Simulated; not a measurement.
All-electron atom: the vanadium ion V2+ in [Ne] 3s2 3p5 3d3 4p1 (not the ground configuration). Calculated with a radial shooting solver on a logarithmic mesh with Libxc functionals: scalar-relativistic Kohn-Sham, Wu-Cohen GGA, spin-unpolarised, spherical densities, point nucleus.

Normalised radial functions P(r) = r R(r), r in bohr:

```
   r/bohr * 2s, o 3s, + 4p (the largest magnitude, 1.88, reaches the edge; | marks zero, & curves that meet)
  0.00639                             + o  *
 0.008321                             + o   *
  0.01092                             +  o    *
  0.01422                             +   o     *
  0.01852                             +   o      *
  0.02431                             +    o      *
  0.03165                             +    o       *
  0.04154                             |+   o       *
   0.0541                             |+  o      *
    0.071                             |+o   *
  0.09246                            &| +
   0.1204                   *     o   | +
    0.158          *           o      |  +
   0.2058    *               o        | +
   0.2701  *                   o      |+
   0.3517      *                    o +
   0.4616              *            + |     o
   0.6011                     *   +   |            o
   0.7827                         +*  |                o
    1.027                           +*|              o
    1.338                             *+        o
    1.756                             *    o+
    2.286                             *o       +
    3.001                             &        +
    3.908                             &      +
    5.089                             &   +
    6.679                             &+
    8.697                             &
```

2s: eigenvalue -629.80 eV, 1 radial node at r = 0.0898 bohr, <r> = 0.308 bohr, 90 % of the charge inside 0.479 bohr. 3s: eigenvalue -95.402 eV, 2 radial nodes at r = 0.0870, 0.379 bohr, <r> = 0.936 bohr, 90 % of the charge inside 1.40 bohr. 4p: eigenvalue -15.370 eV, 2 radial nodes at r = 0.337, 1.23 bohr, <r> = 3.08 bohr, 90 % of the charge inside 4.51 bohr.

The calculation behind this needed 0.07 s of wall time on one thread (processor not recorded).
